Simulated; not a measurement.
Trial structure: Cl2H6Si3 (intended: SMILES [SiH3][Si@H](Cl)[SiH2]Cl), flat 2D drawing with 0.05 A of noise.

```xyz
11

Si     1.4941    -0.3482    -0.0751
Si    -0.0385     1.1192    -0.0919
Cl     1.5515     2.6961     0.0894
Si    -1.5583    -0.4186    -0.0822
Cl    -3.0392    -1.9095     0.0656
H      0.5985    -1.5311    -0.0145
H      2.6322     0.6516     0.0494
H      2.5593    -1.3959     0.0352
H     -1.0689     2.0532     0.0518
H     -0.5760    -1.5668    -0.0240
H     -2.5547     0.6501    -0.0037
```
Charge 0, spin multiplicity 1.

The numbers are results of PBE0/def2-TZVP, restricted, not measurements.

After 57 energy evaluations the energy has fallen by 141.8 kcal/mol and it ends as separated Cl2H4Si3 + H2 (closest contact Cl5···H10 3.3 Å), SMILES Cl[Si@@H]1[SiH2][Si@@H]1Cl.[H][H]. Against the intended bonding: No longer counted as bonds: Si1–H6 (1.48 → 4.37 Å), Si4–H10 (1.51 → 3.89 Å). Newly counted as bonds: Si1–Si4 (3.05 → 2.34 Å), H6–H10 (1.18 → 0.75 Å). The end point (C1): very flat minimum (lowest mode 9 cm⁻¹; its symmetry is not resolved).

Final geometry:
```xyz
11

Si     1.1660     0.2303    -0.4194
Si     0.0370     2.1499     0.2811
Cl     0.3967     2.9470     2.1374
Si    -1.1556     0.1933    -0.1555
Cl    -1.9793    -1.0337     1.2705
H      0.2506    -4.0353    -0.2718
H      1.9469     0.0448    -1.6698
H      1.7892    -0.4296     0.7569
H     -0.2221     3.2353    -0.6989
H     -0.1828    -3.5629     0.1110
H     -2.0465     0.2610    -1.3414
```

Another start of this set ends 39.8 kcal/mol lower at this level (the intended structure, SMILES [SiH3][Si@H](Cl)[SiH2]Cl; C1). Distances between the pieces and their soft modes are only loosely converged. Bonds are judged by distance (1.2 times the sum of covalent radii, 1.32 for bridging hydrogen, 1.5 where pieces are held stiffly; atoms across a flat four-ring of two O, N, S or halogen bridges, and doubly bridged s-block atoms, are not joined).
